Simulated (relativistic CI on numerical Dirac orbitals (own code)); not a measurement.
Computed by Dirac-Coulomb-Breit CI, separate exchange-only KLI orbitals for each configuration, model QED (radiative potential, 1s self-energy scaled to tabulated hydrogen-like ionisation energies up to Z = 110 and extrapolated), unscaled Slater integrals (own radial code, finite nucleus).

The strongest absorption lines from the ground level of an ion, among the configurations computed and to levels below about 9790 eV (vacuum wavelength in nm, gf): 0.14912 (0.063), 0.17552 (1.3), 0.18056 (0.14), 0.18553 (4.2), 0.19865 (4.4), 0.23078 (0.092), 0.23535 (0.78), 0.25937 (0.29).

Which ion is it?
A. Fl⁸⁴⁺
B. Fl⁸⁶⁺
C. Fl⁸⁸⁺
D. Bh⁷⁹⁺

B. Fl⁸⁶⁺ has 28 electrons and the ground level 3p⁶3d¹⁰ ¹S0; the strongest line goes to 3p⁶3d⁹4f ¹P°1. The pattern of lines fixes the number of electrons, and along that sequence the line energies rise steadily with the charge (about as its square where n changes within one kind of shell, about linearly where n is kept but much faster in heavy ions where fine structure, which grows about as Z⁴, sets the gap, and irregularly where shells cross), which fixes Z. Configurations outside the model, such as inner-shell arrays, can give stronger lines. At this charge energies of transitions that change n are usually good to better than 1 %, and those within a shell (Δn = 0) to a few per cent.

LS names give the leading component of a level, which can be under half, so a name can repeat, a term be missing and a line seem to break the LS rules.

Time and hardware: the run behind this needed 1.2 s (wall time) on one thread (processor not recorded).
